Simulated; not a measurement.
CH7NSSi, closed shell: a trajectory.

in.yaml

```yaml
crystal:
  periodic: [false, false, false]
  atoms:
    - {symbol: Si, position_ang: [0.565502, 0.390232, 0.358217]}
    - {symbol: S, position_ang: [-0.080172, -1.137143, -1.866067]}
    - {symbol: N, position_ang: [0.180775, 1.874964, -0.097500]}
    - {symbol: H, position_ang: [0.816053, -0.443335, -2.585243]}
    - {symbol: H, position_ang: [1.923402, -0.238723, 0.381032]}
    - {symbol: C, position_ang: [-0.625592, -0.546338, 1.428323]}
    - {symbol: H, position_ang: [-1.024941, -0.198491, -2.047736]}
    - {symbol: H, position_ang: [0.849154, 2.477468, -0.556753]}
    - {symbol: H, position_ang: [-0.528149, -1.626251, 1.300129]}
    - {symbol: H, position_ang: [-0.426183, -0.311591, 2.477885]}
    - {symbol: H, position_ang: [-1.649950, -0.240792, 1.207613]}
basis:
  gaussian: {orbitals: def2-SVP}
hamiltonian: {xc: pbe0, dispersion: d4}
md: {n_steps: 30, timestep: 0.5, temperature: 300, ensemble: nose, seed: 597, initial_velocities: maxwell_boltzmann}
```

Run by:

```bash
dft run in.yaml --threads 4 --pin off --events-out ev --progress --plain --max-ram 9574MiB
```

What the program printed:

```
Error: YAML parse error: error: line 18 column 62: unknown variant `nose`, expected one of nve, nve_milne, nvt_langevin, nvt_nose_hoover, npt_langevin
  --> <input>:18:62
   |
16 |   gaussian: {orbitals: def2-SVP}
17 | hamiltonian: {xc: pbe0, dispersion: d4}
18 | md: {n_steps: 30, timestep: 0.5, temperature: 300, ensemble: nose, seed: 597, initial_velocities: maxwell_boltzmann}
   |                                                              ^ unknown variant `nose`, expected one of nve, nve_milne, nvt_langevin, nvt_nose_hoover, npt_langevin
```

The run took about 0.05 s on 4 CPU threads of an Arm Neoverse V2 (shared host).


The program refused the input. The ensemble's name is not one that the program knows.